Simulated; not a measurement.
Task: The table gives one normalised radial function P(r) = r R(r) of Rn36+ in [Kr] 4d10 4f4 (r in bohr). All-electron calculation, scalar-relativistic Kohn-Sham, PBE, spin-unpolarised, spherical densities, point nucleus. Program: a radial shooting solver on a logarithmic mesh with Libxc functionals.

r	P
0.001731	0.3579
0.001952	0.3836
0.0022	0.4097
0.002481	0.4359
0.002797	0.4618
0.003154	0.4867
0.003556	0.5098
0.004042	0.5316
0.004557	0.5481
0.005138	0.5595
0.005793	0.5642
0.006531	0.5607
0.007364	0.5469
0.008303	0.5210
0.009362	0.4810
0.01056	0.4249
0.0119	0.3512
0.01342	0.2589
0.01525	0.1397
0.0172	0.0096
0.01939	-0.1353
0.02186	-0.2901
0.02465	-0.4474
0.02779	-0.5971
0.03133	-0.7265
0.03533	-0.8204
0.03983	-0.8630
0.04491	-0.8386
0.05104	-0.7250
0.05755	-0.5303
0.06489	-0.2548
0.07316	0.0839
0.08249	0.4535
0.093	0.8074
0.1049	1.0891
0.1182	1.2401
0.1333	1.2113
0.1503	0.9763
0.1695	0.5431
0.1926	-0.0830
0.2172	-0.7341
0.2448	-1.3394
0.2761	-1.7970
0.3113	-2.0344
0.3509	-2.0282
0.3957	-1.8101
0.4461	-1.4538
0.503	-1.0500
0.5672	-0.6787
0.6446	-0.3738
0.7268	-0.1870
0.8195	-0.0810
0.9239	-0.0299
1.042	-0.0092
1.175	-0.0023

Which n and l does it have? It may be an empty orbital.

Result: n = 4, l = 0: the number of nodes gives n - l - 1 = 3, the rise at small r (about r^(l+1), flatter next to the nucleus through relativity) gives l, and the extent must fit the shell. The curve is that of 4s. 4s: eigenvalue -2318.0 eV, 3 radial nodes at r = 0.0173, 0.0711, 0.190 bohr, <r> = 0.341 bohr, 90 % of the charge inside 0.484 bohr.

The calculation behind this took 0.16 s of wall time on one thread (processor not recorded).
